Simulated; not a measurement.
Input file for the program: R-wB97X-V/def2-TZVPP on BFH2 (SMILES BF).

Input:
```yaml
crystal:
  periodic: [false, false, false]
  atoms:
    - {symbol: B, position_ang: [-0.64866203, 0.11319049, 0.14290297]}
    - {symbol: F, position_ang: [0.62354797, -0.10880812, -0.13737024]}
    - {symbol: H, position_ang: [-1.14489545, 1.11307954, -0.27813398]}
    - {symbol: H, position_ang: [-1.22372614, -0.69975885, 0.79995128]}
basis:
  gaussian:
    orbitals: def2-TZVPP
hamiltonian:
  xc: {name: wB97X-V}
accuracy: high
relax: {f_tol: 0.0005, max_steps: 60}
scf: {lower_state_search: off}
output: {forces: true}
```

The log:

```
WARN dft: RAYON_NUM_THREADS=2 ignored (pool sized by the plan → 2); use --threads N
Functional definition: wB97X-V
these checks for a lower state are left out or cut short: stability, starts, cluster_reference, orbital_swaps, neighbouring_geometries, increment
integrals: 0.11 GiB planned
1575 factors; integrals over basis functions are off by at most 2.3e-9 eV
integrals: 0.19 GiB planned
250 factors; integrals over basis functions are off by at most 8.1e-10 eV
mean field: 0.42 GiB planned
mean field evaluation 1: about -3425.9118 eV, gradient 2.6e1 eV
mean field evaluation 2: about -3425.8397 eV, gradient 3.0e1 eV
mean field evaluation 4: about -3426.9290 eV, gradient 1.9e-1 eV
mean field evaluation 8: about -3426.9329 eV, gradient 1.9e-3 eV
mean field evaluation 16: about -3426.9329 eV, gradient 1.1e-7 eV
mean field -3426.93290431 eV, -125.9374613750 hartree, gradient 1.1e-8 eV, S^2 0.000000; 0 other end points of the search recorded, 0 dependent functions left out
the calculation of the forces begins
reference -3426.93290415 eV, -125.9374613691 hartree; 8, 8 occupied and 82, 82 virtual orbitals, 1575 factors
relax step   1: F+E_penalty+E_count = -3426.93290431 eV  Δ(F+E_penalty+E_count) = +0.000e0 eV  max|allowed force component| = 1.203e-1 eV/Å  Δτ_max = 0.0000 Å  (15 SCF iters, accepted)
these checks for a lower state are left out or cut short: stability, starts, cluster_reference, orbital_swaps, neighbouring_geometries, increment
integrals: 0.11 GiB planned
1575 factors; integrals over basis functions are off by at most 2.3e-9 eV
integrals: 0.19 GiB planned
250 factors; integrals over basis functions are off by at most 8.1e-10 eV
mean field: 0.42 GiB planned
mean field -3426.93346752 eV, -125.9374820726 hartree, gradient 3.2e-8 eV, S^2 0.000000; 0 other end points of the search recorded, 0 dependent functions left out
the calculation of the forces begins
reference -3426.93346736 eV, -125.9374820667 hartree; 8, 8 occupied and 82, 82 virtual orbitals, 1575 factors
relax step   2: F+E_penalty+E_count = -3426.93346752 eV  Δ(F+E_penalty+E_count) = -5.632e-4 eV  max|allowed force component| = 4.626e-2 eV/Å  Δτ_max = 0.0034 Å  (16 SCF iters, accepted)
these checks for a lower state are left out or cut short: stability, starts, cluster_reference, orbital_swaps, neighbouring_geometries, increment
integrals: 0.11 GiB planned
1575 factors; integrals over basis functions are off by at most 2.3e-9 eV
integrals: 0.19 GiB planned
250 factors; integrals over basis functions are off by at most 8.1e-10 eV
mean field: 0.42 GiB planned
mean field evaluation 32: about -3426.9335 eV, gradient 2.6e-8 eV
mean field -3426.93352511 eV, -125.9374841888 hartree, gradient 2.6e-8 eV, S^2 0.000000; 0 other end points of the search recorded, 0 dependent functions left out
the calculation of the forces begins
reference -3426.93352495 eV, -125.9374841830 hartree; 8, 8 occupied and 82, 82 virtual orbitals, 1575 factors
relax step   3: F+E_penalty+E_count = -3426.93352511 eV  Δ(F+E_penalty+E_count) = -5.759e-5 eV  max|allowed force component| = 5.143e-3 eV/Å  Δτ_max = 0.0013 Å  (16 SCF iters, accepted)
these checks for a lower state are left out or cut short: stability, starts, cluster_reference, orbital_swaps, neighbouring_geometries, increment
integrals: 0.11 GiB planned
1575 factors; integrals over basis functions are off by at most 2.3e-9 eV
integrals: 0.19 GiB planned
250 factors; integrals over basis functions are off by at most 8.1e-10 eV
mean field: 0.42 GiB planned
mean field -3426.93352544 eV, -125.9374842009 hartree, gradient 2.7e-8 eV, S^2 0.000000; 0 other end points of the search recorded, 0 dependent functions left out
the calculation of the forces begins
reference -3426.93352528 eV, -125.9374841950 hartree; 8, 8 occupied and 82, 82 virtual orbitals, 1575 factors
relax step   4: F+E_penalty+E_count = -3426.93352544 eV  Δ(F+E_penalty+E_count) = -3.269e-7 eV  max|allowed force component| = 1.175e-3 eV/Å  Δτ_max = 0.0001 Å  (15 SCF iters, accepted)
these checks for a lower state are left out or cut short: stability, starts, cluster_reference, orbital_swaps, neighbouring_geometries, increment
integrals: 0.11 GiB planned
1575 factors; integrals over basis functions are off by at most 2.3e-9 eV
integrals: 0.19 GiB planned
250 factors; integrals over basis functions are off by at most 8.1e-10 eV
mean field: 0.42 GiB planned
mean field -3426.93352547 eV, -125.9374842020 hartree, gradient 7.2e-9 eV, S^2 0.000000; 0 other end points of the search recorded, 0 dependent functions left out
the calculation of the forces begins
reference -3426.93352531 eV, -125.9374841961 hartree; 8, 8 occupied and 82, 82 virtual orbitals, 1575 factors
relax step   5: F+E_penalty+E_count = -3426.93352547 eV  Δ(F+E_penalty+E_count) = -3.097e-8 eV  max|allowed force component| = 1.720e-5 eV/Å  Δτ_max = 0.0000 Å  (14 SCF iters, accepted)
Total energy: -3426.93352531 eV, -125.9374841961 hartree
Atom 0 at    -0.649299     0.113302     0.143043 Å, force    -0.000016     0.000003     0.000003 eV/Å
Atom 1 at     0.625499    -0.109149    -0.137800 Å, force     0.000010    -0.000002    -0.000002 eV/Å
Atom 2 at    -1.145378     1.117205    -0.280374 Å, force     0.000002    -0.000017     0.000009 eV/Å
Atom 3 at    -1.224557    -0.703655     0.802481 Å, force     0.000004     0.000016    -0.000011 eV/Å
Dipole moment:    -0.158596     0.027675     0.034939 e Å
Checks for a lower state left out: stability, starts, cluster_reference, orbital_swaps, neighbouring_geometries, increment
```

The run converged.

Cost: very roughly 30 core-seconds.
